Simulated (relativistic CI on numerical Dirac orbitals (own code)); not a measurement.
Hs8+: sensitivity of the levels to the model

Base calculation: Dirac-Coulomb-Breit CI, separate exchange-only KLI orbitals for each configuration, model QED (radiative potential, 1s self-energy scaled to tabulated hydrogen-like ionisation energies), unscaled Slater integrals.

CI space (outside the closed core [Xe] 4f14 5d10): 5f¹⁴6s²6p⁶, 5f¹⁴6s²6p⁵6d, 5f¹³6s²6p⁶6d, 5f¹⁴6s²6p⁵6f, 5f¹³6s²6p⁶7s, 5f¹⁴6s²6p⁵7s, 5f¹³6s²6p⁶5g, 5f¹⁴6s6p⁶6d, 5f¹⁴6s²6p⁵6g, 5f¹³6s²6p⁶7p, 5f¹⁴6s²6p⁵7p, 5f¹³6s²6p⁶6f, 5f¹⁴6s6p⁶6f, 5f¹³6s²6p⁶7d, 5f¹³6s²6p⁶8s, 5f¹⁴6s²6p⁵7d, 5f¹⁴6s²6p⁵8s, 5f¹⁴6p⁶6d², 5f¹⁴6p⁵6d³, 5f¹³6p⁶6d³, 5f¹⁴6p⁵6d²6f, 5f¹³6p⁶6d²7s, 5f¹⁴6p⁵6d²7s, 5f¹³6p⁶5g6d². Double excitations out of closed p, d and f shells are left out; levels of such configurations are missing from the list, as are those of other unlisted configurations, and high levels can miss mixing partners. These lack a partner that the ground configuration has and come out too high: 5f¹⁴6s²6p⁵6g, 5f¹³6s²6p⁶7p, 5f¹⁴6s²6p⁵7p, 5f¹³6s²6p⁶6f, 5f¹³6s²6p⁶7d.

The lowest level and the first level of each name with at least 55 % of one term (blank where a level has no safe partner in the second run):

```
            Level  Base (cm⁻¹)  Shift (cm⁻¹)
   5f¹⁴6s²6p⁶ ¹S0            0             0
5f¹⁴6s²6p⁵6d ³P°0       315114          -366
5f¹⁴6s²6p⁵6d ³P°1       324751          -244
5f¹⁴6s²6p⁵6d ³F°3       334861          -176
5f¹⁴6s²6p⁵6d ³F°4       350203           +37
5f¹⁴6s²6p⁵6d ³D°3       370381          -573
5f¹³6s²6p⁶6d ³P°2       374176          -622
5f¹³6s²6p⁶6d ³H°6       403636          -681
5f¹³6s²6p⁶6d ³P°1       406341              
5f¹³6s²6p⁶6d ³G°5       415417          -727
5f¹³6s²6p⁶6d ³G°3       426617          -692
5f¹³6s²6p⁶6d ³P°0       430837          -586
5f¹⁴6s²6p⁵7s ³P°2       436068              
5f¹³6s²6p⁶6d ³D°1       439559              
5f¹³6s²6p⁶7s ³F°4       490632              
5f¹³6s²6p⁶7s ³F°2       526093              
 5f¹³6s²6p⁶7p ³D3       583817              
 5f¹⁴6s²6p⁵7p ¹P1       599259              
 5f¹⁴6s²6p⁵7p ³D3       599565              
 5f¹⁴6s²6p⁵7p ³P2       605551              
5f¹⁴6s²6p⁵6d ³F°2       613435           +21
 5f¹⁴6s²6p⁵7p ¹S0       613462
```

At this charge configurations can still be misplaced by up to about 7 % of their energy. Levels and lines within the n = 5 or 6 shells can be off by up to 10 % or somewhat more, and those that change n by about 2 %, since core polarisation is missing. Levels that differ in their count of f electrons can be misplaced by several ten thousand cm⁻¹, since the correlation energy of f electrons is missing or only estimated; rates across such gaps can be off by orders of magnitude.

Problem. One thing was changed in a second run, which moved the levels as shown. Which?
A. only the first 3 configurations
B. Breit term removed
C. QED terms removed

Solution. A. Only the first 3 configurations. With fewer configurations the levels that remain lose their mixing partners.

LS names give the leading component of a level, which can be under half, so a name can repeat, a term be missing and a line seem to break the LS rules.

Of two timed runs behind this, the shorter took 0.3 s of wall time and the longer 3.8 s, on one thread of Intel Xeon 6975P-C (Granite Rapids). The hosts were shared, so the times are rough.
